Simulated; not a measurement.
Values are calculated unless marked as measured or tabulated.
Np67+, 26 electrons, occupied as [Ar] 3d8 (the NIST ground configuration). Code: a radial shooting solver on a logarithmic mesh with Libxc functionals. Model: scalar-relativistic Kohn-Sham, exchange-only LDA, spin-polarised, spherical densities, point nucleus; open shells are filled with parallel spins first (spin-orbit coupling, left out, can overturn this in heavy ions).

Normalised radial functions P(r) = r R(r), r in bohr:

r,3d down,4s up
0.000863,0.0001,0.3311
0.001088,0.0001,0.3821
0.001373,0.0003,0.4377
0.001731,0.0005,0.4966
0.0022,0.0009,0.5584
0.002775,0.0017,0.6149
0.0035,0.0032,0.6619
0.004413,0.0058,0.6908
0.00561,0.0109,0.6891
0.007075,0.0199,0.6416
0.008923,0.0361,0.5329
0.01134,0.0660,0.3408
0.01431,0.1166,0.0722
0.01804,0.2020,-0.2647
0.02275,0.3414,-0.6257
0.02892,0.5677,-0.9332
0.03648,0.8902,-1.0393
0.046,1.3254,-0.8289
0.05801,1.8496,-0.2475
0.07375,2.3987,0.6129
0.093,2.7853,1.3229
0.1173,2.8567,1.4126
0.1479,2.5128,0.5883
0.188,1.7987,-0.9120
0.2371,1.0188,-2.0937
0.2991,0.4251,-2.2423
0.3802,0.1145,-1.4453
0.4794,0.0195,-0.5793
0.6046,0.0018,-0.1340
0.7625,0.0001,-0.0160

3d down: eigenvalue -7950.9 eV, 0 radial nodes, <r> = 0.130 bohr, 90 % of the charge inside 0.200 bohr. 4s up (empty): eigenvalue -5020.5 eV, 3 radial nodes at r = 0.0151, 0.0624, 0.163 bohr, <r> = 0.274 bohr, 90 % of the charge inside 0.388 bohr.

The calculation behind this took 0.16 s on one thread (processor not recorded).
